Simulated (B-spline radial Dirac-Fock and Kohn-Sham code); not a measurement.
Atomic SCF run for Fm

ΔSCF core binding energies without Breit or QED terms, calculated with a radial atomic solver. Keys: rel is the Hamiltonian (dirac, or spin-free x2c and nr, where L3 and M5 stand for the whole 2p and 3d shells), method is hf or an exchange,correlation pair (spin-unpolarised, also for the hole states), nuc the nuclear model, radius_factor scales its radius, rmax is the box in bohr, h the logarithmic mesh step, order the B-spline order, points the quadrature points per cell, c_factor scales the speed of light, and damp, ndamp, maxit and tol steer the iteration. The run stops when the commutator error falls below 10·tol·max(1, Z/10), or the numerical noise floor, and the energy has settled to about 1e-8 Ha; the virial ratio is −V/T.

Input (task.json):

```json
{"items": [{"Z": 100, "q": 0, "cfg": [[1, 0, 2], [2, 0, 2], [2, 1, 6], [3, 0, 2], [3, 1, 6], [3, 2, 10], [4, 0, 2], [4, 1, 6], [4, 2, 10], [4, 3, 14], [5, 0, 2], [5, 1, 6], [5, 2, 10], [5, 3, 12], [6, 0, 2], [6, 1, 6], [7, 0, 2]], "A": 257, "rrms": 5.8852, "do": "settings", "holes": ["K", "L3", "M5"],
  "settings": [{"rel": "dirac", "method": "hf", "nuc": "fermi", "radius_factor": 1.0, "rmax": 45.0, "h": 0.3, "order": 8, "points": 10, "c_factor": 1.0, "maxit": 3, "damp": 0.5, "ndamp": 3, "tol": 1e-08}]}]}
```

Command: `python xray2_run.py task.json out`

Ground-state iterations:

```
iter   energy (Ha)        error
   1   -34860.42416793  5.04e+00
   2   -34862.53556970  3.27e-01
   3   -34863.60585875  9.98e-02
```

The ground state had not converged after 3 iterations, with total energy -34863.60586 Ha, virial ratio 1.77785 and highest orbital energy -5.31 eV. ΔSCF binding energies: K (1s) 142913.2 eV, L3 (2p3/2) 20946.2 eV, M5 (3d5/2) 4504.7 eV (not all states converged, so these are not final).

**Question.** One setting is unsound. Which, and why?

**Answer.** maxit ends the run before self-consistency. With the default settings (Dirac Hartree-Fock): The ground state converged in 11 iterations, with total energy -34863.66183 Ha, virial ratio 1.77761 and highest orbital energy -5.55 eV. ΔSCF binding energies: K (1s) 142914.7 eV, L3 (2p3/2) 20947.7 eV, M5 (3d5/2) 4506.1 eV.
